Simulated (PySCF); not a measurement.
**Identify the compound**

An unknown has the formula C$_{3}$H$_{11}$NO$_{2}$Si$_{2}$. Its calculated NMR data are:

¹H NMR (600 MHz, computed): δ 5.18 (s, 3H), 5.08 (s, 2H), 2.93 (s, 3H), 2.06 (s, 3H).

¹³C{¹H} NMR (computed): δ 181.2 (C), 31.9 (CH3), 20.9 (CH3).

Theoretical values (PySCF): NMR shieldings at PBE0/pcSseg-1/GIAO, coordinates at the GFN2-xTB level. Isolated molecule, single conformer, non-relativistic Hamiltonian, fast rotation and ring inversion assumed for equivalent nuclei.

Chemical shifts δ = σref − σ; ¹H and ¹³C against TMS, all at this level.

Question: Which candidate is it?
A. CO[Si@@H]([SiH3])NC(C)=O
B. COCC(=O)N[SiH2][SiH3]
C. CO[SiH2]O/C=C/[SiH2]N
D. CO[SiH2]O/C=C\[SiH2]N
E. CC(=O)N(C)[SiH2]O[SiH3]

Answer: E. 

The formula gives 1 degree of unsaturation (no ring in the answer). 3 carbon signals for 3 carbons: no two carbons are equivalent. Carbon types of the structure: 1 × C, 2 × CH3, leaving 5 H on heteroatoms. δC 181.2: amide carbonyl carbon; lone-pair donation from the attached heteroatom keeps it upfield of a ketone carbonyl. δC 31.9: methyl carbon bonded to N; the inductive effect lowers its shielding. δC 20.9: methyl carbon α to a carbonyl; the adjacent C=O deshields it moderately. δH 2.93: hydrogen on a methyl carbon bonded to N; its carbon carries N, an electronegative neighbour. δH 2.06: hydrogen on a methyl carbon α to a carbonyl; α to C=O.

The others: CO[SiH2]O/C=C/[SiH2]N would give 5 signals for carbon-bound and other non-exchanging H, not 4; COCC(=O)N[SiH2][SiH3] has carbons computed at 179.9, 76.8, 60.3, with a different DEPT pattern; CO[Si@@H]([SiH3])NC(C)=O has carbons computed at 178.0, 51.8, 25.5; CO[SiH2]O/C=C\[SiH2]N would give 5 signals for carbon-bound and other non-exchanging H, not 4.

Shifts are as computed. Against solution values, carbons near 30 ppm lie about +3 ppm off and those near 130 ppm about +5 ppm. Of 1211 compounds with measured shifts, 218 miss one by over three times the rms of a fit or turn the order of signals round; such compounds aren't used in these exercises. Multiplicities follow the n + 1 count of equivalent neighbours, as no J values were calculated; m marks all less simple cases, F and P coupling included.

Time and hardware: 5 timed runs behind this (PBE0/pcSseg-1 NMR shielding; inputs of 19 atoms) took 37 to 82 s of wall time each (median 62 s), on one thread of Arm Neoverse N1 or Arm Neoverse V1. The hosts were shared with other jobs.
